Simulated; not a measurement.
Results of a calculation; reference values are marked as such.
Species: Sc2+. Configuration: [Ar] 3d0.5 4d0.5 (fractional occupations, a model configuration). Code: a radial shooting solver on a logarithmic mesh with Libxc functionals. Model: Dirac Kohn-Sham, AM05, spin-unpolarised, spherical densities, point nucleus; open shells fill j = l - 1/2 first.

X-ray form factor f0, the Fourier transform of the density (f0(0) = 19):

sin(theta)/lambda (1/angstrom)  f0 (electrons)
0.05                                    18.530
0.1                                     17.539
0.15                                    16.404
0.2                                     15.130
0.25                                    13.776
0.3                                     12.459
0.4                                     10.240
0.5                                      8.692
0.6                                      7.681
0.8                                      6.450
1                                        5.489
1.25                                     4.338
1.5                                      3.349
2                                        2.094

Timing: the run behind this needed 0.1 s on one thread (processor not recorded).
